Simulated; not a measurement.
System: CH₇ClNSi₂, net charge 0, doublet state. It need not be the lowest isomer of its formula. SMILES: C[Si@@H](N[SiH2])Cl
Coordinates optimised at B3LYP-D3(BJ)/def2-TZVP:
```
Si
N 1 1.7239
H 2 1.0133 1 114.15
Si 2 1.7401 3 113.79 1 166.79
H 1 1.4756 2 108.49 3 -43.23
H 4 1.4875 2 107.86 3 157.84
H 4 1.4903 6 110.38 2 117.51
C 1 1.8548 5 113.29 2 123.56
H 8 1.0909 1 111.20 5 175.37
H 8 1.0910 9 107.92 1 120.42
H 8 1.0915 9 108.42 10 117.52
Cl 1 2.0839 5 105.01 2 -118.74
```
Charge 0, spin multiplicity 2.

Atomisation energy built up term by term with the program (kcal/mol; UHF references for open shells; valence terms freeze the core; atomic spin-orbit terms are left out). Basis-set limits of correlation are two-point, X^-3; Hartree-Fock from the larger set.

```
term                                            basis  kcal/mol
-----------------------  ----------------------------  --------
Hartree-Fock                              cc-pV(Q+d)Z       ___
CCSD correlation         CBS(cc-pV(T+d)Z,cc-pV(Q+d)Z)       ___
(T)                      CBS(cc-pV(T+d)Z,cc-pV(Q+d)Z)     14.13
core correlation                            cc-pwCVTZ      1.78
scalar relativity (X2C)    cc-pVTZ-DK against cc-pVTZ     -2.03
sum: De                                                     ___
```

Task: Fill in the missing entries.

Result: 
- Hartree-Fock, kcal/mol: 723.77
- CCSD correlation, kcal/mol: 236.10
- sum: De, kcal/mol: 973.7
